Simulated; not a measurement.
Candidate structures and what became of them. [Cl3Ge]+. Multiplicity 1 throughout.

Atoms are numbered as in this geometry, which each start damages in one way:

```xyz
4

Cl    -1.4935    -1.4098     0.0178
Ge     0.0068     0.0007     0.0026
Cl    -0.4894     1.9979    -0.0288
Cl     1.9761    -0.5887     0.0085
```
Charge +1, spin multiplicity 1.

A. bond Cl1-Ge2 stretched by 1.4 A
B. positions of Cl1 and Ge2 exchanged
C. all coordinates scaled by 0.88
D. bond Ge2-Cl3 stretched by 1.4 A

**Question.** Say which proposals end with the intended bond graph after optimisation with PBE/def2-TZVP, restricted as run.

**Answer.** A, C, D. The others end as: B → lost Ge–Cl; formed Cl–Cl (bonds: 1 Cl–Cl, 2 Cl–Ge).

|  | first stationary point | ΔE (kcal/mol) |
|---|---|---|
| A | minimum | 0.0 |
| B | minimum | 42.5 |
| C | minimum | 0.0 |
| D | minimum | 0.0 |

ΔE is the electronic energy of the final structure above the lowest one found. Bonds are judged by distance (1.2 times the sum of covalent radii, 1.32 for bridging hydrogen, 1.5 where pieces are held stiffly; atoms across a flat four-ring of two O, N, S or halogen bridges, and doubly bridged s-block atoms, are not joined). These are local relaxations, not a global search.
